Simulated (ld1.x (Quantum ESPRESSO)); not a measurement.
# Scattering properties, ultrasoft potential for zinc

```
Element                 : zinc (Zn)
Generator               : ld1.x (Quantum ESPRESSO) 7.5
Type                    : ultrasoft
Functional              : PBE
Relativity              : scalar-relativistic
Frozen core             : [Ar]
Valence charge          : 12
Reference configuration : 3d10 4s0 4p0 (charge +2)
Partial waves           : 4s (bound, empty): rcut 1.60, rcutus 1.95 bohr; 4s channel at 1.65 Ry: rcut 1.60, rcutus 1.95 bohr; 4p (bound, empty): rcut 1.35, rcutus 1.65 bohr; 4p channel at -0.8 Ry: rcut 1.35, rcutus 1.65 bohr; 3d (bound): rcut 0.90, rcutus 1.05 bohr; 3d channel at -0.1 Ry: rcut 0.90, rcutus 1.05 bohr
Local potential         : all-electron potential smoothed inside 0.80 bohr (lloc = -1)
Core correction         : a·sin(br)/r model core inside 0.50 bohr
Augmentation charge     : built from norm-conserving waves at rcut, not smoothed further
```

The phase is arctan(r·u′/u) with u = r·R(r), unwrapped; energies in Ry, scanned from -4 to 5 Ry. A pole is an energy at which the radial function vanishes at the test radius. The pseudo phase is shifted by a multiple of π to meet the all-electron one at the reference energy, and phase errors are pseudo minus all-electron; the curves can meet again beyond the range given. Levels narrower than the energy grid can be missing from the lists of poles.

```csv
channel,radius (bohr),reference energy (Ry),"poles, all-electron","poles, pseudo",unbroken range about the reference energy with phases within 0.05 rad,phase error 1 Ry above the reference energy (rad)
s,2.15,-1.69,0.97,0.96,the whole range,-0.001
p,2.15,-1.15,2.33,2.29,the whole range,-0.001
d,2.15,-2.27,"-2.12, 4.67","-2.12, 4.66",the whole range,+0.000
```

Note: ghost states, extra bound levels that the all-electron valence spectrum of the same l lacks: s at -798.0 eV, p at -71.6 eV. A true bound ghost makes a file unfit for plane-wave use.

Phases in the p channel:

| E (Ry) | all-electron | pseudo |
| --- | --- | --- |
| -4.00 | 1.260 | 1.263 |
| -3.76 | 1.243 | 1.245 |
| -3.52 | 1.223 | 1.224 |
| -3.28 | 1.199 | 1.200 |
| -3.04 | 1.171 | 1.171 |
| -2.80 | 1.136 | 1.137 |
| -2.56 | 1.092 | 1.093 |
| -2.32 | 1.037 | 1.037 |
| -2.08 | 0.963 | 0.963 |
| -1.84 | 0.861 | 0.862 |
| -1.60 | 0.716 | 0.716 |
| -1.36 | 0.503 | 0.503 |
| -1.12 | 0.196 | 0.196 |
| -0.88 | -0.188 | -0.188 |
| -0.64 | -0.560 | -0.560 |
| -0.40 | -0.843 | -0.843 |
| -0.16 | -1.037 | -1.037 |
| 0.08 | -1.170 | -1.171 |
| 0.32 | -1.265 | -1.266 |
| 0.56 | -1.335 | -1.336 |
| 0.80 | -1.388 | -1.390 |
| 1.04 | -1.431 | -1.433 |
| 1.28 | -1.466 | -1.468 |
| 1.52 | -1.496 | -1.498 |
| 1.76 | -1.521 | -1.523 |
| 2.00 | -1.543 | -1.546 |
| 2.24 | -1.563 | -1.567 |
| 2.48 | -1.582 | -1.585 |
| 2.72 | -1.599 | -1.603 |
| 2.96 | -1.615 | -1.620 |
| 3.20 | -1.631 | -1.637 |
| 3.44 | -1.647 | -1.653 |
| 3.68 | -1.663 | -1.670 |
| 3.92 | -1.678 | -1.687 |
| 4.16 | -1.695 | -1.705 |
| 4.40 | -1.712 | -1.725 |
| 4.64 | -1.731 | -1.746 |
| 4.88 | -1.751 | -1.770 |

Timing: the run behind this needed 1.2 s on one thread (processor not recorded).
